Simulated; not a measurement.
Ideal-gas functions of CH5FSn (`[CH3][SnH2][F]`) at 298.15 K and 1 bar, from a frequency run at PBE0-D4/def2-TZVP.

Molar mass 154.76 g/mol, point group Cs (symmetry number 1), electronic degeneracy 1, moments of inertia 51.67, 95.981, 136.317 u Å². Harmonic wavenumbers (cm⁻¹, unscaled): 71, 152, 376, 513, 547, 596, 627, 704, 778, 794, 1231, 1449, 1452, 1951, 1955, 3070, 3165, 3174.

Use S(trans) = R[1.5 ln M + 2.5 ln T − 1.1517]; rotational temperatures θ = 24.2544 K / I; S(rot) = R[ln(√π/σ · √(T³/θAθBθC)) + 1.5]; for each mode x = 1.438777 ν̃/T, S = R[x/(eˣ − 1) − ln(1 − e⁻ˣ)] and H = RT x/(eˣ − 1); 1 cm⁻¹ = 0.0119627 kJ/mol; R = 8.31446 J/(mol·K).

Q: By hand: the entropy, in J/(mol·K).

A: Translation 171.7. Rotation: θ = 0.4694, 0.2527, 0.1779 K, giving 104.3. Vibration, mode by mode: 17.26, 11.08, 4.42, 2.62, 2.30, 1.91, 1.70, 1.26, 0.95, 0.89, 0.15, 0.06, 0.06, 0.01, 0.01, 0.00, 0.00, 0.00, in all 44.7. Electronic 0.0. Sum 320.7 J/(mol·K).

Q: By hand: H − E and G − E in kJ/mol, counted from the electronic energy.

A: Zero-point energy ½ × 22605 × 0.0119627 = 135.2; thermal vibration 7.3; translation, rotation and pV give 4 RT = 9.9. H − E = 152.4 kJ/mol, and G − E = 152.4 − 298.15 × 320.7/1000 = 56.8 kJ/mol.

Vibration gives 14 % of the entropy, 17.3 J/(mol·K) of it from the mode under 150 cm⁻¹: soft modes count most, and the harmonic formula is weakest for them.

Wall-clock times of runs on this molecule (8 atoms): PBE0-D4/def2-TZVP relaxation, 16 s; PBE0-D4/def2-TZVP vibrational analysis, 89 s. They ran on 2 threads (processor not recorded). The program was a development build.
